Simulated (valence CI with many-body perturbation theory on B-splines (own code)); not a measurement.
Energy levels of Ra XXVI

Calculated by relativistic CI+MBPT: three valence electrons over a frozen Dirac-Fock core [Kr] 4d10 4f14, a basis of 9 s, 9 p, 8 d, 6 f, 3 g, 1 h functions for each j, with the one-electron correlation potential Σ1 (screened to all orders), the two-electron term Σ2, the three-electron term Σ3, Breit, model QED; selected single and double excitations, second order for the rest, scaled by the run's own slope (own B-spline code, finite nucleus).

No measured spectrum was set against this ion. As an estimate, levels hold to about 250 cm⁻¹ or 0.2 % of their energy and the worst to 1 %, as in measured heavy ions of charge 2 to 7. The list stops below the first excitations out of the core.

Levels 1 to 7 of 7, with energies above the lowest level, (5s^2 5p1/2) J=1/2. "Leading %" is the weight of the configuration and term that name the level; weights of strongly mixed levels are sums over their largest components and can fall short, so below about 35 % the name and the second component can differ from the true leading terms, or belong to a minority configuration. In the jj column 3d3/2^4 stands for four electrons in 3d with j = 3/2. Lifetimes count E1, E2, E3, M1 and M2 decay at the calculated energies, and are blank where another channel may lead or the interval is too uncertain; long ones can be off by a factor of two.

```
No.  Configuration  Term    J  E (eV)  Leading %  Second component             Leading jj  Lifetime
  1          5s²5p   ²P°  1/2    0.00        100                       5s^2 5p1/2 (100 %)          
  2          5s²5p   ²P°  3/2   51.70         99                        5s^2 5p3/2 (99 %)   1.40 μs
  3          5s5p²    ⁴P  1/2   58.34         58     28 % 5s5p² ²S      5s 5p1/2^2 (98 %)   57.4 ps
  4          5s5p²    ⁴P  3/2  102.88         91      7 % 5s5p² ²D  5s 5p1/2 5p3/2 (99 %)    344 ps
  5          5s5p²    ²D  5/2  107.54         58     41 % 5s5p² ⁴P  5s 5p1/2 5p3/2 (98 %)    122 ps
  6          5s5p²    ²D  3/2  113.75         64     31 % 5s5p² ²P  5s 5p1/2 5p3/2 (96 %)   5.18 ps
  7          5s5p²    ²P  1/2  114.76         70     27 % 5s5p² ⁴P  5s 5p1/2 5p3/2 (97 %)   2.92 ps
```

The ionisation energy to 5s² ¹S0 of the next ion comes out as 754.21 eV (NIST: 770 ± 40 eV (theoretical)). All 7 levels together are meant to be complete up to 118.88 eV.

Cost: the run behind this took 1.7 min (wall time) on one thread of Arm Neoverse V1. The host was shared with other jobs, which can slow a run.
